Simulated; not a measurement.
A set of 12 reactions (ligand exchange), with CCSD(T)/CBS values in kJ/mol:

| reaction | ΔE |
| --- | --- |
| `[OH][Ti]([F])([F])[F]` + HI → `[F][Ti]([F])([F])[I]` + H₂O | -11.7 |
| `F[SiH2][TeH]` + `O[SiH2]S` → `O[SiH2]S[SiH2]F` + H₂Te | -8.8 |
| `O[SiH](O)N[SiH2]F` + `O[SiH](O)F` → `O[SiH](O)O[SiH](O)F` + `N[SiH2]F` | -60.2 |
| `O[B](F)[GeH3]` + `CNC` → `CN(C)B(O)F` + GeH₄ | -112.9 |
| `[SiH3][Si]1([SiH3])BC1` + `CO[AsH2]` → `CO[AsH][SiH3]` + `[SiH3][SiH]1BC1` | 0.1 |
| `BN[SiH2]F` + CH₃NH₂ → `BN[SiH2]NC` + H–F | 81.6 |
| `OCBBCl` + `O[SiH3]` → `OCBO[SiH3]` + `BCl` | -150.6 |
| `[SiH3][SiH2][SnH3]` + HBr → `[SiH3][SiH2]Br` + `[SnH4]` | -52.3 |
| `CB(C)[SiH2]N` + PH₃ → `N[SiH2]P` + `CBC` | -46.2 |
| `B[SiH2]CS` + CH₃OH → `CO[SiH2]CS` + BH₃ | -117.5 |
| `CC#C[SiH2]C` + HCl → `CC#C[SiH2]Cl` + CH₄ | -100.6 |
| `C[CH]([AlH2])[SiH2]Cl` + `S[SiH](Cl)Cl` → `Cl[SiH2]S[SiH](Cl)Cl` + `C[CH2][AlH2]` | -28.1 |

Gas-phase electronic energies from the program, PBE0-D4/def2-TZVP geometries. CCSD(T)/CBS adds triple-zeta CCSD(T) − MP2 to the extrapolated MP2 energy (def2 sets, frozen cores). This one scheme is used for every species. Functionals use def2-TZVPP. B3LYP here is the variant with VWN-RPA as its local correlation; programs differ in this. def2 core potentials past Kr. For As, Br, Ge, I, Sn, Te, Ti outer-core shells are correlated without core-valence functions, which leaves a few kJ/mol of doubt a bond. Scalar relativity is left out up to krypton. Each species was taken in one conformer, which may not be the lowest. Close contacts that the SMILES don't draw, and that count in the energies: B···O 1.69 Å in `OCBBCl`; Cl···Al 2.56 Å in `C[CH]([AlH2])[SiH2]Cl`.

Task: Give the mean, mean absolute and largest difference (level minus CCSD(T)/CBS, kJ/mol) for: PBE-D4, PBE0-D4, B3LYP-D4, ωB97X-V, ωB97M-V, B2PLYP, PBE, r2SCAN, PBE0, HF/def2-TZVPP, MP2/def2-TZVPP, MP2/def2-QZVPP, HF/CBS(def2), CCSD/CBS(def2). (Best estimate.)

Result: The calculation gave: 
```csv
level,mean,mean absolute,largest
PBE-D4,5.9,6.9,23.0
PBE0-D4,2.9,3.6,13.4
B3LYP-D4,-1.7,3.4,-7.4
ωB97X-V,1.1,2.9,14.2
ωB97M-V,-0.2,3.4,10.9
B2PLYP,-1.8,3.6,9.0
PBE,6.9,6.9,23.8
r2SCAN,1.3,3.2,10.1
PBE0,3.7,3.9,16.5
HF/def2-TZVPP,-8.6,16.0,-50.3
MP2/def2-TZVPP,-2.5,3.3,-10.1
MP2/def2-QZVPP,-3.3,3.7,-10.2
HF/CBS(def2),-9.1,16.5,-52.4
CCSD/CBS(def2),-0.4,2.6,9.0
```

The largest T1 diagnostic in the set is 0.023, for `[OH][Ti]([F])([F])[F]` (customary mark 0.02).

CCSD(T)/CBS is a level of theory with its own doubt, and the functionals carry their triple-zeta basis error, so these figures describe this set and don't rank the functionals.

Wall times of runs on species here (2 to 15 atoms): PBE-D4/def2-TZVPP single point (48 runs), 0.2 to 15 s each on 2 to 4 threads, plus one NVIDIA H100 GPU for 4 of the runs; CCSD(T)/def2-QZVPP single point (14 runs), 0.75 to 87 s each on 2 threads, plus one NVIDIA H100 GPU for 2 of the runs; MP2/def2-QZVPP single point (34 runs), 4.3 to 37 s each on 2 to 4 threads, plus one NVIDIA H100 GPU for 5 of the runs; PBE0-D4/def2-TZVP vibrational analysis (38 runs), 0.8 s to 13 min each on 2 to 4 threads, plus one NVIDIA H100 GPU for one of the runs. They ran on various AMD EPYC, Arm Neoverse and Intel Xeon processors (where recorded). Some hosts and some GPUs were shared, and the program was a development build.
